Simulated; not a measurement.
A made-up structure of C$_{2}$H$_{6}$BO (charge +1), closed shell:

B1  (-0.664, 0.338, -1.041)
C2  (-0.071, -0.103, 0.028)
C3  (-0.268, -1.198, 0.353)
O4  (0.833, 0.922, 0.920)
H5  (-1.391, -0.420, -1.764)
H6  (-0.388, 1.412, -1.110)
H7  (-0.913, -1.967, -0.250)
H8  (0.164, -1.383, 1.177)
H9  (0.933, 1.715, 0.652)
H10  (1.763, 0.684, 1.034)
(Å)

It is relaxed with PBE-D4/def2-SVP and then PBE0-D4/def2-TZVP. Atoms count as bonded within 1.22 times the sum of their covalent radii (H–H: 0.88 Å). The end point is not checked to be a true minimum.

Does its bonding change? (Judge from chemistry; the calculation decides.)

Computed: No: no bond forms or breaks.

Where it ends: The first stage lowers the energy by 5.31 eV in 18 steps. It ends as C₂H₆BO ([BH2][C]([CH2])[OH2]), total charge +1:
```json
{"atom": "B1", "x (Å)": "-0.6916", "y (Å)": "0.5510", "z (Å)": "-1.1886"}
{"atom": "C2", "x (Å)": "-0.0600", "y (Å)": "-0.1113", "z (Å)": "0.0407"}
{"atom": "C3", "x (Å)": "-0.1757", "y (Å)": "-1.3314", "z (Å)": "0.5363"}
{"atom": "O4", "x (Å)": "0.7830", "y (Å)": "0.8181", "z (Å)": "0.8859"}
{"atom": "H5", "x (Å)": "-1.3719", "y (Å)": "-0.1252", "z (Å)": "-1.8836"}
{"atom": "H6", "x (Å)": "-0.4914", "y (Å)": "1.7082", "z (Å)": "-1.4028"}
{"atom": "H7", "x (Å)": "-0.7714", "y (Å)": "-2.0414", "z (Å)": "-0.0259"}
{"atom": "H8", "x (Å)": "0.2786", "y (Å)": "-1.6731", "z (Å)": "1.4614"}
{"atom": "H9", "x (Å)": "0.8198", "y (Å)": "1.7100", "z (Å)": "0.4938"}
{"atom": "H10", "x (Å)": "1.6804", "y (Å)": "0.4952", "z (Å)": "1.0828"}
```

Labels in which every atom is bracketed show which atoms are joined, not bond orders.

For scale, one of the runs: PBE0-D4/def2-TZVP relaxation, 160 basis functions, launched by `dft run in.yaml --threads 2 --pin off --events-out ev --progress --plain --max-ram 4352MiB`. Hardware: 2 CPU threads of an AMD EPYC 7B13, shared host. Wall time about 34 s.
